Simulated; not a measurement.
The numbers below are computed, except where a source is named.
Task: The mean radii <r> (bohr) of the occupied orbitals of an atom or ion are listed with their occupations. Level of theory: Dirac Kohn-Sham, BLYP, spin-unpolarised, spherical densities, finite nucleus; Fermi nuclear charge, rms radius of each element as measured or else 0.836 A^(1/3) + 0.57 fm (a radial shooting solver on a logarithmic mesh with Libxc functionals).

| orbital | occ. | <r> |
|---|---|---|
| 1s1/2 | 2 | 0.01457 |
| 2s1/2 | 2 | 0.06046 |
| 2p1/2 | 2 | 0.04920 |
| 2p3/2 | 4 | 0.05889 |
| 3s1/2 | 2 | 0.1572 |
| 3p1/2 | 2 | 0.1480 |
| 3p3/2 | 4 | 0.1655 |
| 3d3/2 | 4 | 0.1431 |
| 3d5/2 | 6 | 0.1484 |
| 4s1/2 | 2 | 0.3437 |
| 4p1/2 | 2 | 0.3429 |
| 4p3/2 | 4 | 0.3785 |
| 4d3/2 | 4 | 0.3777 |
| 4d5/2 | 6 | 0.3887 |
| 4f5/2 | 6 | 0.3846 |
| 4f7/2 | 8 | 0.3902 |
| 5s1/2 | 2 | 0.7305 |
| 5p1/2 | 2 | 0.7649 |
| 5p3/2 | 4 | 0.8439 |
| 5d3/2 | 4 | 0.9596 |
| 5d5/2 | 6 | 0.9870 |
| 6s1/2 | 2 | 1.533 |

Name the element and its charge. Open shells, if any, fill j = l - 1/2 first.

Result: Z = 88, radium, charge +8: Ra8+ in [Hg]. The 1s radius gives Z: for a bare nucleus <r> = (2 gamma + 1)/(2Z) with gamma = sqrt(1 - (Z/c)^2), 0.01439 bohr for Z = 88, and screening makes it slightly larger (0.01457 here). The occupations add up to 80, and the charge is Z minus that.

Cost: the run behind this took 0.12 s (wall time) on one thread (processor not recorded).
